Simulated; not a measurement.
Series GeClX3: PBE-D4/def2-SVP single points on relaxed structures, gas phase. Binding counts from free atoms in the multiplicity of their measured ground term, without zero-point energy. The structures are stationary points that may keep the symmetry of their start.

```csv
species,atoms,state,geometry,HOMO (eV),LUMO (eV),gap (eV),binding per atom (eV),point group (within 0.1 Å)
GeClF3,5,singlet,PBE-D4/def2-SVP,-8.87,-3.11,5.76,3.82,C3v
GeCl(vinyl)3 (C6H9ClGe),17,singlet,B3LYP-D4/def2-SVP,-6.64,-1.47,5.17,4.34,C3v
GeCl(NHMe)3 (C3H12ClGeN3),20,singlet,PBE0-D4/def2-SVP,-5.26,-0.06,5.20,3.84,–
GeCl(OiPr)3 (C9H21ClGeO3),35,singlet,r2SCAN-D4/def2-SVP,-6.32,-1.03,5.29,4.23,–
```

The gap (eV) runs from 5.17 (GeCl(vinyl)3) to 5.76 (GeClF3).

Cost: 12 of the runs behind this took 0.6 to 86 s of wall time each (median 7.8 s), on 2 to 4 threads of various AMD EPYC, Arm Neoverse and Intel Xeon processors, plus one NVIDIA H100 GPU for 6 of the runs. Shared hosts and GPUs; development build.
